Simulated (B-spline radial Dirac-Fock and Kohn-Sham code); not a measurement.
The L3-M45M45 Auger spectrum of Rn

System: neutral radon, 1s2 2s2 2p6 3s2 3p6 3d10 4s2 4p6 4d10 4f14 5s2 5p6 5d10 6s2 6p6.

Input of the calculation (task.json; shells as n, l, electrons):

```json
{"items": [{
  "Z": 86,
  "q": 0,
  "cfg": [[1, 0, 2], [2, 0, 2], [2, 1, 6], [3, 0, 2], [3, 1, 6], [3, 2, 10], [4, 0, 2], [4, 1, 6], [4, 2, 10], [4, 3, 14], [5, 0, 2], [5, 1, 6], [5, 2, 10], [6, 0, 2], [6, 1, 6]],
  "A": 222,
  "rrms": 5.6915,
  "do": ["binding", "quiet", "double"]
}]}
```

Run with: `python xray_run.py task.json out`

Method: Dirac-Fock (average of configuration) total-energy differences with a finite nucleus, the Breit interaction including its frequency dependence, and self-energy and vacuum-polarisation corrections. Computed with a radial finite-basis atomic code. The two-hole levels come from diagonalising the Coulomb interaction among the jj configurations; intensities are independent-particle Coulomb rates. Kinetic energies are from the vacuum level. Correlation energy is missing from these numbers.

| kinetic energy (eV) | J | leading jj holes (weight) | leading LS term (weight) | intensity (%) |
| --- | --- | --- | --- | --- |
| 8460.9 | 0 | M4M4 (1.00) | ³P0 (0.53) | 0.5 |
| 8489.0 | 2 | M4M4 (1.00) | ³F2 (0.63) | 2.7 |
| 8606.3 | 4 | M4M5 (1.00) | ¹G4 (0.85) | 47.6 |
| 8607.5 | 1 | M4M5 (1.00) | ³P1 (1.00) | 0.5 |
| 8612.8 | 2 | M4M5 (1.00) | ³P2 (0.51) | 6.0 |
| 8624.2 | 3 | M4M5 (1.00) | ³F3 (1.00) | 7.9 |
| 8716.2 | 0 | M5M5 (1.00) | ¹S0 (0.53) | 1.5 |
| 8739.7 | 2 | M5M5 (1.00) | ¹D2 (0.49) | 8.0 |
| 8749.8 | 4 | M5M5 (1.00) | ³F4 (0.85) | 25.2 |

The strongest line, by its leading LS label ¹G4, lies at 8606.3 eV. The mean weight of the leading component is 1.00 in jj and 0.71 in LS coupling, so jj labels describe these levels better.
